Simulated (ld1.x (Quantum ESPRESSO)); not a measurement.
## Pseudopotential generation for astatine: TM, PBE, scalar-relativistic.

At (Z = 85), norm-conserving Troullier–Martins (Kleinman–Bylander form), made with ld1.x (Quantum ESPRESSO) 7.5 (PBE, scalar-relativistic). Core [Xe] 4f14 5d10, reference 6s1.75 6p5.25. Waves: 6s (bound): rc 1.85 bohr; 6p (bound): rc 2.05 bohr; 6d channel at 0.57 Ry: rc 1.85 bohr. Local part: the d channel. Core correction: none.

(1) Estimate the cutoffs (Ry, on a coarse ladder) from which the occupation-weighted sum of valence levels, in a spherical-Bessel basis at the reference potential, stays within 10 and 1 mRy of its value at 400 Ry.

(2) What does a ghost test show?

(3) Which valence shell sets the plane-wave cutoff?

## Answers

(1) 30 Ry and 50 Ry.

(2) Ghost states, extra bound levels that the all-electron valence spectrum of the same l lacks: s at -592.3 eV, p at -295.0 eV. A true bound ghost makes a file unfit for plane-wave use.

(3) 6s: its level needs 40 Ry to come within 1 mRy, against 30 Ry for 6p.

Its largest configuration-test error is -78 meV (6s2 6p2). 1 of 7 tests not solved or not reliable. Not counted: 6s2 6p1 (solver errors, printed error -37.4 eV).

Time and hardware: the run behind this took 4.8 s of wall time on one thread (processor not recorded).
